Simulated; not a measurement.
Results of a calculation; reference values are marked as such.
I3+, 50 electrons, occupied as [Kr] 4d10 5s1.75 5p2 5d0.25 (fractional occupations, a model configuration).

Level of theory: scalar-relativistic Kohn-Sham, PBE, spin-unpolarised, spherical densities, finite nucleus; Fermi nuclear charge, rms radius 4.75 fm (a radial shooting solver on a logarithmic mesh with Libxc functionals).

Energy parts (hartree):
part                        energy
total                  -7113.69455
kinetic                 7466.59414
electron-nucleus      -17151.65114
Hartree                 2751.32825
exchange-correlation    -179.96580

Orbitals (lengths in bohr, moments of r in powers of bohr; r(90%) holds 90 % of the orbital's charge):
1s: occ. 2; eigenvalue (hartree) -1213.334; r(90%) 0.0490
2s: occ. 2; eigenvalue (hartree) -188.5146; r(90%) 0.181
2p: occ. 6; eigenvalue (hartree) -169.3332; r(90%) 0.167
3s: occ. 2; eigenvalue (hartree) -39.03395; r(90%) 0.461
3p: occ. 6; eigenvalue (hartree) -32.81708; r(90%) 0.468
3d: occ. 10; eigenvalue (hartree) -23.50545; r(90%) 0.453
4s: occ. 2; eigenvalue (hartree) -7.86102; r(90%) 1.07
4p: occ. 6; eigenvalue (hartree) -5.91130; r(90%) 1.16
4d: occ. 10; eigenvalue (hartree) -3.06408; r(90%) 1.39
4f: occ. 0; eigenvalue (hartree) -0.50741; r(90%) 4.21
5s: occ. 1.75; eigenvalue (hartree) -1.73166; r(90%) 2.61
5p: occ. 2; eigenvalue (hartree) -1.28130; r(90%) 3.04
5d: occ. 0.25; eigenvalue (hartree) -0.71593; r(90%) 4.25
6s: occ. 0; eigenvalue (hartree) -0.65565; r(90%) 5.48

The highest occupied level is 5d at -19.482 eV. The electron density at the nucleus is 2.57e+05 e/bohr^3 (large components only).

Run time: the run behind this took 0.11 s of wall time on one thread (processor not recorded).
